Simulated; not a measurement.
Task: No, 102 electrons, occupied as [Rn] 5f14 7s2. Calculated with a radial shooting solver on a logarithmic mesh with Libxc functionals: scalar-relativistic Kohn-Sham, LB94 model potential, spin-polarised, spherical densities, finite nucleus; Fermi nuclear charge, rms radius 5.9 fm (estimated from 0.836 A^(1/3) + 0.57 fm). Some entries of the table are withheld. Estimate them.

orbital  occ.  eigenvalue (hartree)  <1/r> (bohr^-1)
1s          2             -5526.721            150.0
2s          2             -1077.770            35.44
2p          6                   (1)            27.67
3s          2             -281.0363            12.89
3p          6             -221.4800              (2)
3d         10             -177.8240            9.849
4s          2             -75.79882            5.644
4p          6             -56.50049            4.808
4d         10             -39.88462            4.338
4f         14                   (3)            4.004
5s          2             -17.61541            2.647
5p          6             -11.33122            2.223
5d         10                   (4)            1.866
6s          2              -2.57607            1.113
6p          6              -1.15258           0.8345
5f         14              -0.42700            1.287
7s          2              -0.28579           0.3644
6d          0              -0.15171              (5)
7p          0              -0.12888              (6)
6f          0              -0.02644          0.06063

Result: 
(1) 2p eigenvalue (hartree): -858.0866
(2) 3p <1/r> (bohr^-1): 10.76
(3) 4f eigenvalue (hartree): -23.28473
(4) 5d eigenvalue (hartree): -5.59692
(5) 6d <1/r> (bohr^-1): 0.4213
(6) 7p <1/r> (bohr^-1): 0.2241

Run time: the run behind this took 9.5 s on one thread (processor not recorded).
